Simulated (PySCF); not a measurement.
**At: ionisation energy**

At [Xe] 4f14 5d10 6s2 6p5 (2P) → At⁺ [Xe] 4f14 5d10 6s2 6p4 (3P), as a difference of total energies. All numbers are calculated (PySCF 2.14, a scalar-relativistic core potential, in def2-SVP with the def2 core potential (60 electrons) (4s4p2d, 26 functions)). Correlated levels: valence: 5s2 5p6 5d10 frozen. The calculations carry no spin-orbit coupling.

| method | ionisation energy (eV) |
| --- | --- |
| UHF | 9.025 |
| PBE0 | 9.983 |
| MP2 (valence) | 9.522 |
| CCSD (valence) | 9.526 |
| CCSD(T) (valence) | 9.529 |

Estimate what M06-2X gives.

9.788 eV, closest to PBE0 among the rows shown.

Estimate what SCS-MP2 (valence) gives.

9.504 eV, closest to MP2 (valence) among the rows shown.

Spin-orbit coupling is strong in these open shells (close to jj coupling). The scalar numbers leave it out and a first-order estimate fails, so it can dominate the gap to the real levels.

Errors of the correlated levels include the incompleteness of this basis and the frozen core.

For comparison: 9.318 eV (measured; NIST Atomic Spectra Database, ionization energies).
